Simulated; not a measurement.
Results of a calculation; reference values are marked as such.
Neutral tungsten, configuration [Xe] 4f14 5d3 6s2 7s1 (not the ground configuration). Level of theory: Dirac Kohn-Sham, PBE, spin-unpolarised, spherical densities, finite nucleus; open shells fill j = l - 1/2 first; Fermi nuclear charge, rms radius 5.3658 fm (a radial shooting solver on a logarithmic mesh with Libxc functionals).

Normalised radial functions P(r) = r R(r) (large component), r in bohr:

r           6p1/2
0.001122   0.0020
0.001328   0.0024
0.001571   0.0029
0.001858   0.0035
0.002198   0.0043
0.0026     0.0052
0.003076   0.0064
0.003638   0.0079
0.004304   0.0097
0.005091   0.0120
0.006023   0.0149
0.007124   0.0184
0.008428   0.0227
0.00997    0.0278
0.01179    0.0339
0.01395    0.0409
0.0165     0.0486
0.01952    0.0568
0.02309    0.0648
0.02732    0.0715
0.03232    0.0757
0.03823    0.0754
0.04522    0.0686
0.05349    0.0534
0.06328    0.0290
0.07485   -0.0041
0.08855   -0.0421
0.1047    -0.0784
0.1239    -0.1031
0.1454    -0.1065
0.172     -0.0814
0.2035    -0.0269
0.2407     0.0462
0.2847     0.1161
0.3368     0.1560
0.3984     0.1443
0.4713     0.0759
0.5575    -0.0334
0.6595    -0.1510
0.7802    -0.2387
0.9229    -0.2653
1.092     -0.2158
1.291     -0.0954
1.528      0.0726
1.807      0.2550
2.138      0.4177
2.529      0.5330
2.992      0.5820
3.539      0.5607
4.186      0.4833
4.952      0.3748
5.858      0.2644
6.929      0.1708
8.197      0.0983
9.697      0.0485
11.47      0.0196
13.57      0.0064
16.05      0.0016
18.99      0.0003
22.46      0.0000
26.57      0.0000

6p1/2 (empty): eigenvalue -4.599 eV, 4 radial nodes at r = 0.0735, 0.217, 0.532, 1.43 bohr, <r> = 3.74 bohr, 90 % of the charge inside 5.63 bohr.

The calculation behind this took 0.18 s (wall time) on one thread of Arm Neoverse V2. The host was shared, so the time is rough.
